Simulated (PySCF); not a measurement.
PySCF input for C4H2Br2, SMILES C(/C(Br)=C\Br)#C, ωB97X/def2-TZVP. Geometry: PBE0-D3(BJ)/def2-SVP. The structure was generated by enumeration; whether it is a known compound was not checked.

```python
import numpy as np
from pyscf import gto, scf, dft, lo
from pyscf.data import radii
from pyscf.prop.polarizability import rks as pol

mol = gto.M(
    atom='''
    C     2.79598220   -0.15915131   -0.00000000
    C     1.58970866   -0.28772354    0.00000000
    C     0.18706721   -0.46290702    0.00000000
    Br   -0.41827920   -2.26193086   -0.00000000
    C    -0.73701611    0.51336886   -0.00000000
    Br   -0.29806450    2.32245335    0.00000000
    H     3.86374616   -0.03734669   -0.00000000
    H    -1.80616822    0.29753753   -0.00000000
    ''',
    basis='def2-TZVP',
    charge=0,
    spin=0,
    symmetry=True,
    max_memory=1600,
    verbose=4,
)
mf = dft.RKS(mol, xc='wb97x').density_fit(auxbasis='def2-universal-jkfit')
mf.grids.level = 3
mf.conv_tol = 1e-10
mf.max_cycle = 100
mf.kernel()
mf.analyze()

# [left out here: the lines that compute and print the populations, bond orders and multipoles]
```

Program output:

```
PySCF version 2.14.0

[INPUT] verbose = 4
[INPUT] num. atoms = 8
[INPUT] num. electrons = 96
[INPUT] charge = 0
[INPUT] spin (= nelec alpha-beta = 2S) = 0
[INPUT] symmetry True subgroup None
[INPUT] Mole.unit = angstrom
[INPUT] Symbol           X                Y                Z      unit          X                Y                Z       unit  Magmom
[INPUT]  1 C      2.795982200000  -0.159151310000   0.000000000000 AA    5.283640607159  -0.300752388266   0.000000000000 Bohr   0.0
[INPUT]  2 C      1.589708660000  -0.287723540000   0.000000000000 AA    3.004113985249  -0.543718690190   0.000000000000 Bohr   0.0
[INPUT]  3 C      0.187067210000  -0.462907020000   0.000000000000 AA    0.353505793786  -0.874767488939   0.000000000000 Bohr   0.0
[INPUT]  4 Br    -0.418279200000  -2.261930860000   0.000000000000 AA   -0.790433131602  -4.274429838102   0.000000000000 Bohr   0.0
[INPUT]  5 C     -0.737016110000   0.513368860000   0.000000000000 AA   -1.392758597292   0.970126546280   0.000000000000 Bohr   0.0
[INPUT]  6 Br    -0.298064500000   2.322453350000   0.000000000000 AA   -0.563260272455   4.388800768579   0.000000000000 Bohr   0.0
[INPUT]  7 H      3.863746160000  -0.037346690000   0.000000000000 AA    7.301422057240  -0.070575015759   0.000000000000 Bohr   0.0
[INPUT]  8 H     -1.806168220000   0.297537530000   0.000000000000 AA   -3.413163270693   0.562264443480   0.000000000000 Bohr   0.0

nuclear repulsion = 566.627002792044
point group symmetry = Cs
symmetry origin: [ 3.93692936e-09 -1.37792506e-09  0.00000000e+00]
symmetry axis x: [1.00000000e+00 1.21298678e-09 0.00000000e+00]
symmetry axis y: [-1.21298678e-09  1.00000000e+00  0.00000000e+00]
symmetry axis z: [0. 0. 1.]
num. orbitals of irrep A' = 158
num. orbitals of irrep A" = 74
number of shells = 84
number of NR pGTOs = 406
number of NR cGTOs = 232
basis = def2-TZVP
ecp = {}


******** <class 'pyscf.df.df_jk.DFSymAdaptedRKS'> ********
method = DFSymAdaptedRKS
initial guess = minao
damping factor = 0
level_shift factor = 0
DIIS = <class 'pyscf.scf.diis.CDIIS'>
diis_start_cycle = 1
diis_space = 8
diis_damp = 0
SCF conv_tol = 1e-10
SCF conv_tol_grad = None
SCF max_cycles = 100
direct_scf = False
XC library pyscf.dft.libxc version 7.1.2
    S. Lehtola, C. Steigemann, M. J. T. Oliveira, and M. A. L. Marques,  SoftwareX 7, 1–5 (2018)
XC functionals = wb97x
    J.-D. Chai and M. Head-Gordon,  J. Chem. Phys. 128, 084106 (2008)
radial grids:
    Treutler-Ahlrichs [JCP 102, 346 (1995); DOI:10.1063/1.469408] (M4) radial grids

becke partition: Becke, JCP 88, 2547 (1988); DOI:10.1063/1.454033
pruning grids: <function nwchem_prune>
grids dens level: 3
symmetrized grids: True
atomic radii adjust function: <function treutler_atomic_radii_adjust>
small_rho_cutoff = 0
Freeze 0 electrons in irreps []
    96 free electrons in irreps A' A"
Set gradient conv threshold to 1e-05
Initial guess from minao.
tot grids = 116936
******** <class 'pyscf.df.df.DF'> ********
auxbasis = def2-universal-jkfit
Create RSH-DF object <pyscf.df.df.DF object> for omega=0.3
******** <class 'pyscf.df.df.DF'> ********
auxbasis = auxmol.basis = def2-universal-jkfit
init E= -5300.74360897514
HOMO (A") = -0.243625227252529  LUMO (A") = -0.0505894580242332  gap/eV = 5.25277
cycle= 1 E= -5301.83958699456  delta_E= -1.1  |g|= 0.562  |ddm|= 3.49
HOMO (A") = -0.367579780287442  LUMO (A") = -0.0497869811527849  gap/eV = 8.64758
cycle= 2 E= -5301.85311125028  delta_E= -0.0135  |g|= 0.487  |ddm|= 1.35
HOMO (A") = -0.332290180303964  LUMO (A") = 0.0167620715975101  gap/eV = 9.49820
cycle= 3 E= -5301.90221849293  delta_E= -0.0491  |g|= 0.122  |ddm|= 0.54
HOMO (A") = -0.339584043033063  LUMO (A") = 0.0103288625600593  gap/eV = 9.52162
cycle= 4 E= -5301.90533375147  delta_E= -0.00312  |g|= 0.0426  |ddm|= 0.13
HOMO (A") = -0.340142590837099  LUMO (A") = 0.0117496069888627  gap/eV = 9.57547
cycle= 5 E= -5301.90578647558  delta_E= -0.000453  |g|= 0.0134  |ddm|= 0.0659
HOMO (A") = -0.339688286017581  LUMO (A") = 0.0128786041672955  gap/eV = 9.59383
cycle= 6 E= -5301.90583623855  delta_E= -4.98e-05  |g|= 0.00403  |ddm|= 0.026
HOMO (A") = -0.339725863411501  LUMO (A") = 0.0128717271107863  gap/eV = 9.59467
cycle= 7 E= -5301.90584274951  delta_E= -6.51e-06  |g|= 0.00127  |ddm|= 0.0103
HOMO (A") = -0.339775609089042  LUMO (A") = 0.0129030832343604  gap/eV = 9.59688
cycle= 8 E= -5301.9058434944  delta_E= -7.45e-07  |g|= 0.000576  |ddm|= 0.00408
HOMO (A") = -0.33979867270808  LUMO (A") = 0.0129299430749912  gap/eV = 9.59823
cycle= 9 E= -5301.90584362117  delta_E= -1.27e-07  |g|= 0.000121  |ddm|= 0.00144
HOMO (A") = -0.339800151150033  LUMO (A") = 0.012933970358989  gap/eV = 9.59838
cycle= 10 E= -5301.90584362882  delta_E= -7.65e-09  |g|= 2.81e-05  |ddm|= 0.000483
HOMO (A") = -0.339799388499229  LUMO (A") = 0.0129372747864114  gap/eV = 9.59845
cycle= 11 E= -5301.90584362954  delta_E= -7.17e-10  |g|= 1.27e-05  |ddm|= 0.00012
HOMO (A") = -0.33980100465302  LUMO (A") = 0.0129357152793892  gap/eV = 9.59846
[...]
pop of  1 C 4dxz          0.00027
pop of  1 C 4dx2-y2       0.00010
pop of  1 C 4f-3          0.00072
pop of  1 C 4f-2          0.00005
pop of  1 C 4f-1          0.00006
pop of  1 C 4f+0          0.00028
pop of  1 C 4f+1          0.00109
pop of  1 C 4f+2          0.00041
pop of  1 C 4f+3          0.00169
pop of  2 C 1s            1.99992
pop of  2 C 2s            0.96310
pop of  2 C 3s            0.00407
pop of  2 C 4s            0.00175
pop of  2 C 5s            0.00022
pop of  2 C 2px           1.02202
pop of  2 C 2py           0.93887
pop of  2 C 2pz           1.06574
pop of  2 C 3px           0.00436
pop of  2 C 3py           0.00366
pop of  2 C 3pz           0.00148
pop of  2 C 4px           0.00165
pop of  2 C 4py           0.00188
pop of  2 C 4pz           0.00020
pop of  2 C 3dxy          0.00227
pop of  2 C 3dyz          0.00195
pop of  2 C 3dz^2         0.00292
pop of  2 C 3dxz          0.00095
pop of  2 C 3dx2-y2       0.00222
pop of  2 C 4dxy          0.00025
pop of  2 C 4dyz          0.00012
pop of  2 C 4dz^2         0.00016
pop of  2 C 4dxz          0.00010
pop of  2 C 4dx2-y2       0.00044
pop of  2 C 4f-3          0.00053
pop of  2 C 4f-2          0.00003
pop of  2 C 4f-1          0.00069
pop of  2 C 4f+0          0.00067
pop of  2 C 4f+1          0.00063
pop of  2 C 4f+2          0.00005
pop of  2 C 4f+3          0.00085
pop of  3 Br 1s           1.99997
pop of  3 Br 2s           1.99929
pop of  3 Br 3s           1.99767
pop of  3 Br 4s           1.91188
pop of  3 Br 5s           0.00264
pop of  3 Br 6s           0.00178
pop of  3 Br 2px          1.99998
pop of  3 Br 2py          1.99998
pop of  3 Br 2pz          1.99998
pop of  3 Br 3px          1.99978
pop of  3 Br 3py          1.99965
pop of  3 Br 3pz          1.99980
pop of  3 Br 4px          1.88673
pop of  3 Br 4py          1.22339
pop of  3 Br 4pz          1.95239
pop of  3 Br 5px          0.00235
pop of  3 Br 5py          0.00455
pop of  3 Br 5pz          0.00125
pop of  3 Br 6px          0.00020
pop of  3 Br 6py          0.00037
pop of  3 Br 6pz          0.00014
pop of  3 Br 3dxy         1.99991
pop of  3 Br 3dyz         1.99992
pop of  3 Br 3dz^2        1.99993
pop of  3 Br 3dxz         1.99994
pop of  3 Br 3dx2-y2      1.99991
pop of  3 Br 4dxy         0.00268
pop of  3 Br 4dyz         0.00297
pop of  3 Br 4dz^2        0.00191
pop of  3 Br 4dxz         0.00024
pop of  3 Br 4dx2-y2      0.00405
pop of  3 Br 5dxy         0.00050
pop of  3 Br 5dyz         0.00007
pop of  3 Br 5dz^2        0.00003
pop of  3 Br 5dxz         0.00005
pop of  3 Br 5dx2-y2      0.00028
pop of  3 Br 6dxy         0.00002
pop of  3 Br 6dyz         0.00002
pop of  3 Br 6dz^2        0.00001
pop of  3 Br 6dxz         0.00001
pop of  3 Br 6dx2-y2      0.00002
pop of  3 Br 4f-3         0.00034
pop of  3 Br 4f-2         0.00010
pop of  3 Br 4f-1         0.00027
pop of  3 Br 4f+0         0.00016
pop of  3 Br 4f+1         0.00005
pop of  3 Br 4f+2         0.00018
pop of  3 Br 4f+3         0.00044
pop of  4 C 1s            1.99992
pop of  4 C 2s            1.03557
pop of  4 C 3s            0.00395
pop of  4 C 4s            0.00139
pop of  4 C 5s            0.00012
pop of  4 C 2px           1.11260
pop of  4 C 2py           0.92281
pop of  4 C 2pz           1.03333
pop of  4 C 3px           0.00430
pop of  4 C 3py           0.00487
pop of  4 C 3pz           0.00224
pop of  4 C 4px           0.00086
pop of  4 C 4py           0.00171
pop of  4 C 4pz           0.00014
pop of  4 C 3dxy          0.00341
pop of  4 C 3dyz          0.00204
pop of  4 C 3dz^2         0.00295
pop of  4 C 3dxz          0.00077
pop of  4 C 3dx2-y2       0.00213
pop of  4 C 4dxy          0.00011
pop of  4 C 4dyz          0.00014
pop of  4 C 4dz^2         0.00016
pop of  4 C 4dxz          0.00004
pop of  4 C 4dx2-y2       0.00061
pop of  4 C 4f-3          0.00072
pop of  4 C 4f-2          0.00001
pop of  4 C 4f-1          0.00060
pop of  4 C 4f+0          0.00051
pop of  4 C 4f+1          0.00067
pop of  4 C 4f+2          0.00008
pop of  4 C 4f+3          0.00070
pop of  5 Br 1s           1.99997
pop of  5 Br 2s           1.99929
pop of  5 Br 3s           1.99752
pop of  5 Br 4s           1.90135
pop of  5 Br 5s           0.00285
pop of  5 Br 6s           0.00178
pop of  5 Br 2px          1.99998
pop of  5 Br 2py          1.99998
pop of  5 Br 2pz          1.99998
pop of  5 Br 3px          1.99980
pop of  5 Br 3py          1.99964
pop of  5 Br 3pz          1.99979
pop of  5 Br 4px          1.93337
pop of  5 Br 4py          1.18873
pop of  5 Br 4pz          1.92694
pop of  5 Br 5px          0.00256
pop of  5 Br 5py          0.00511
pop of  5 Br 5pz          0.00147
pop of  5 Br 6px          0.00016
pop of  5 Br 6py          0.00043
pop of  5 Br 6pz          0.00015
pop of  5 Br 3dxy         1.99991
pop of  5 Br 3dyz         1.99992
pop of  5 Br 3dz^2        1.99993
pop of  5 Br 3dxz         1.99994
pop of  5 Br 3dx2-y2      1.99990
pop of  5 Br 4dxy         0.00161
pop of  5 Br 4dyz         0.00342
pop of  5 Br 4dz^2        0.00203
pop of  5 Br 4dxz         0.00028
pop of  5 Br 4dx2-y2      0.00514
pop of  5 Br 5dxy         0.00051
pop of  5 Br 5dyz         0.00003
pop of  5 Br 5dz^2        0.00003
pop of  5 Br 5dxz         0.00001
pop of  5 Br 5dx2-y2      0.00019
pop of  5 Br 6dxy         0.00002
pop of  5 Br 6dyz         0.00002
pop of  5 Br 6dz^2        0.00001
pop of  5 Br 6dxz         0.00001
pop of  5 Br 6dx2-y2      0.00001
pop of  5 Br 4f-3         0.00045
pop of  5 Br 4f-2         0.00006
pop of  5 Br 4f-1         0.00031
pop of  5 Br 4f+0         0.00016
pop of  5 Br 4f+1         0.00003
pop of  5 Br 4f+2         0.00023
pop of  5 Br 4f+3         0.00036
pop of  6 H 1s            0.80584
pop of  6 H 2s            0.00769
pop of  6 H 3s            0.00402
pop of  6 H 2px           0.00116
pop of  6 H 2py           0.00009
pop of  6 H 2pz           0.00009
pop of  7 H 1s            0.83577
pop of  7 H 2s            0.00629
pop of  7 H 3s            0.00317
pop of  7 H 2px           0.00093
pop of  7 H 2py           0.00023
pop of  7 H 2pz           0.00013
 [note: PySCF takes these on meta-Lowdin orbitals]
 ** Mulliken atomic charges  **
charge of    0C =     -0.15786
charge of    1C =     -0.04037
charge of    2C =     -0.02375
charge of    3Br =      0.00220
charge of    4C =     -0.13945
charge of    5Br =      0.02462
charge of    6H =      0.18113
charge of    7H =      0.15349
Dipole moment(X, Y, Z, Debye):  0.34895,  0.25239,  0.00000
Mulliken charges [ 0.0246 -0.0527 -0.2466  0.0121 -0.182   0.0407  0.2258  0.1781] spin [0. 0. 0. 0. 0. 0. 0. 0.]
lowdin charges [-0.0436 -0.1253 -0.4487  0.3827 -0.4242  0.3838  0.1363  0.1389] spin [0. 0. 0. 0. 0. 0. 0. 0.]
meta_lowdin charges [-0.1579 -0.0404 -0.0237  0.0022 -0.1395  0.0246  0.1811  0.1535] spin [0. 0. 0. 0. 0. 0. 0. 0.]
IAO charges [-0.1852 -0.0353 -0.0731  0.0417 -0.2112  0.0681  0.2106  0.1845] spin [0. 0. 0. 0. 0. 0. 0. 0.]
bond order C1-C2: Mayer 2.784, Wiberg (Lowdin) 2.881
bond order C1-C3: Mayer -0.088, Wiberg (Lowdin) 0.287
bond order C2-C3: Mayer 1.035, Wiberg (Lowdin) 1.326
bond order C2-Br4: Mayer -0.097, Wiberg (Lowdin) 0.168
bond order C3-Br4: Mayer 1.226, Wiberg (Lowdin) 1.516
bond order C2-C5: Mayer -0.075, Wiberg (Lowdin) 0.252
bond order C3-C5: Mayer 1.921, Wiberg (Lowdin) 1.957
bond order Br4-C5: Mayer 0.039, Wiberg (Lowdin) 0.233
bond order C3-Br6: Mayer 0.078, Wiberg (Lowdin) 0.225
bond order C5-Br6: Mayer 1.181, Wiberg (Lowdin) 1.675
bond order C1-H7: Mayer 0.895, Wiberg (Lowdin) 0.914
bond order C2-H7: Mayer 0.058, Wiberg (Lowdin) 0.122
bond order C3-H8: Mayer -0.010, Wiberg (Lowdin) 0.113
bond order C5-H8: Mayer 0.927, Wiberg (Lowdin) 0.860
dipole / D [0.3489 0.2524 0.    ] traceless quadrupole (Buckingham) / D A [[10.6699  1.4387  0.    ]
 [ 1.4387 -4.3126  0.    ]
 [ 0.      0.     -6.3572]]
ESP charges [-0.4859  0.1559  0.0409 -0.046  -0.2214  0.006   0.3474  0.2031]
Isotropic polarizability 87.0968517987
Polarizability anisotropy 56.2850298421
```

The calculation finished and met its thresholds. The polarizability anisotropy that PySCF prints (bohr³) is formed from the diagonal elements alone; it leaves out the xy element, −3.57 bohr³ in this frame, and so lies slightly below the rotationally invariant value.

Cost: very roughly 120 core-seconds.
